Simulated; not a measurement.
Program: an electronic-structure code.

The input (input.yaml):

```yaml
accuracy: low
crystal:
  lattice:
    - [5.9, 0.0, 0.0]
    - [2.95, 5.10955, 0.0]
    - [0.0, 0.0, 15.6846]
  atoms:
    - { symbol: Ti, position: [0.0, 0.0, 0.0637568] }
    - { symbol: Ti, position: [0.5, 0.0, 0.0637568] }
    - { symbol: Ti, position: [0.0, 0.5, 0.0637568] }
    - { symbol: Ti, position: [0.5, 0.5, 0.0637568] }
    - { symbol: Ti, position: [-0.23956484, 0.37317543, 0.20506442] }
    - { symbol: Ti, position: [0.28546057, 0.38233366, 0.20817201] }
    - { symbol: Ti, position: [-0.18046336, 0.84479514, 0.20765116] }
    - { symbol: Ti, position: [0.31103502, 0.84280927, 0.19761073] }
    - { symbol: Ti, position: [-0.04574623, 0.04836045, 0.37013689] }
    - { symbol: Ti, position: [0.42708821, -0.00217581, 0.35623118] }
    - { symbol: Ti, position: [-0.03627376, 0.53890618, 0.37035444] }
    - { symbol: Ti, position: [0.44274069, 0.42372152, 0.38212292] }
    - { symbol: C, position: [0.63876261, 1.06971584, 0.43698224] }
    - { symbol: H, position: [0.65944452, 0.94466486, 0.49570465] }
    - { symbol: O, position: [1.25153118, 0.81513598, 0.43044047] }
basis:
  ecutwfc: 420.0
kpoints:
  mp_grid: { grid: [2, 2, 1] }
hamiltonian:
  xc: pbe
scf:
  occupations: { method: fermi_dirac, width: 0.1 }
  lower_state_search: "off"
  max_iter: 71
md:
  timestep: 0.5
  n_steps: 25
  ensemble: nve
  temperature: 1350.0
  initial_velocities: maxwell_boltzmann
  seed: 518882
  constraints: [{ sites: [0, 1, 2, 3] }]
  friction: 0.01
```

Launched with:

```bash
$ dft run input.yaml --threads 2 --pin off --max-ram 5120MiB --backend cpu --events-out ev --progress --plain --runs-dir out
```

**Question.** What happens when this is run?

**Answer.** The input was rejected before any iteration.

```
Error: invalid value for `md.friction`: only applies to ensemble: nvt_langevin or npt_langevin — drop it or switch ensemble
```

The PBE dynamics run behind this (15 atoms in its input) lasted 0.03 s of wall time on 2 threads of Intel Xeon at 2.8 GHz (Skylake/Cascade Lake). The host was shared, so the time is rough. The program was a development build.
